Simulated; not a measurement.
Reaction (hydrogenolysis of the Si–C bond): `CC[SiH2]C=S` + H₂ → `CC[SiH3]` + `C=S`

Program: an electronic-structure code. Geometries: PBE0-D4/def2-TZVP. ΔE: electronic, gas phase. CCSD(T)/CBS adds triple-zeta CCSD(T) − MP2 to the extrapolated MP2 energy (def2 sets, frozen cores). This one scheme is used for every species. Functionals use def2-TZVPP. B3LYP here is the variant with VWN-RPA as its local correlation; programs differ in this. Each species was taken in one conformer, which may not be the lowest.

Task: Is it downhill or uphill in electronic energy at CCSD(T)/CBS, and by how much? (Estimate.)

Result: The calculation gave: Downhill: ΔE = -14.3 kJ/mol.

Task: What do these levels give: PBE-D4, PBE0-D4, B3LYP-D4, r2SCAN0-D4, ωB97X-V, B2PLYP, revPBE, BLYP, HF/def2-SVP, MP2/def2-SVP, MP2/CBS(def2), CCSD/CBS(def2)? (Estimate.)

Result: the program gave: PBE-D4 -9.2, PBE0-D4 -14.6, B3LYP-D4 -14.8, r2SCAN0-D4 -15.7, ωB97X-V -19.0, B2PLYP -22.8, revPBE -23.8, BLYP -28.1, HF/def2-SVP -49.6, MP2/def2-SVP -20.6, MP2/CBS(def2) -6.3, CCSD/CBS(def2) -20.5 kJ/mol.

Largest T1 diagnostic among the species: 0.016.

From PBE to PBE0 (25 % exact exchange), in def2-TZVPP and without D4, ΔE moves by −4.5 kJ/mol. In def2-TZVPP, CCSD(T) changes the Hartree–Fock value by +28.3 kJ/mol (the triples alone add +6.3 kJ/mol) and MP2 changes it by +36.2 kJ/mol. Leaving LDA and LC-ωPBE aside and taking each functional with its dispersion term where it has one, the values, not all of them listed here, spread over 17.3 kJ/mol, from B2PLYP to revPBE-D4. LDA lies +9.8 kJ/mol from PBE without D4.

Wall times of runs on species here (2 to 13 atoms): revPBE-D4/def2-TZVPP single point (4 runs), 0.1 to 2.9 s each; PBE-D4/def2-TZVPP single point (4 runs), 0.1 to 3.5 s each; wB97X-V/def2-TZVPP single point (4 runs), 0.15 to 11 s each; PBE0-D4/def2-TZVP vibrational analysis (4 runs), 0.15 s to 4.1 min each. They ran on 2 to 4 threads of Arm Neoverse V1 (where recorded). Some hosts were shared with other jobs. The program was a development build.
